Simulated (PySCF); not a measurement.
SiBrCl3, SMILES Cl[Si](Cl)(Cl)Br. Heavy atoms are numbered as in [Cl:1][Si:2]([Cl:3])([Cl:4])[Br:5].

The structure is a stationary point at PBE-D3(BJ)/def2-SVP.

These are PBE/def2-TZVP (PySCF) values and carry that method's errors.

Atomic charges (e), one atom of each kind:

| atom | Löwdin | meta-Löwdin | IAO | Mulliken |
|---|---|---|---|---|
| Cl1 | 0.28 | -0.23 | -0.25 | -0.15 |
| Si2 | -1.09 | 0.87 | 0.95 | 0.56 |
| Br5 | 0.24 | -0.19 | -0.19 | -0.12 |

Computed Mayer and Wiberg (Löwdin basis) orders of the bonds:
| bond | Mayer | Wiberg |
|---|---|---|
| Cl1–Si2 | 1.23 | 1.88 |
| Si2–Cl3 | 1.23 | 1.88 |
| Si2–Cl4 | 1.23 | 1.88 |
| Si2–Br5 | 1.22 | 1.83 |
